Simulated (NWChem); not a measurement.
|  | SMILES | formula | geometry optimised at |
|---|---|---|---|
| A | I[Si](I)(I)I | SiI4 | PBE-D3(BJ)/def2-SVP |
| B | [I][Al]([OH])[I] | AlHOI2 | PBE-D3(BJ)/def2-SVP |
| C | [C@@H]1(F)[SiH2]C(=C1)F | C3H4F2Si | PBE0/def2-SVP |
| D | N#CC[SiH2]Cl | C2H4ClNSi | PBE0/def2-SVP |

Problem. Rank by dipole moment, lowest first, as NWChem gives it at BP86/def2-SVP; def2 core potentials past Kr. Flexible species stand in one conformer each, which need not be the lowest.

Solution. A (0.00 D), C (1.14 D), B (1.57 D), D (3.98 D)
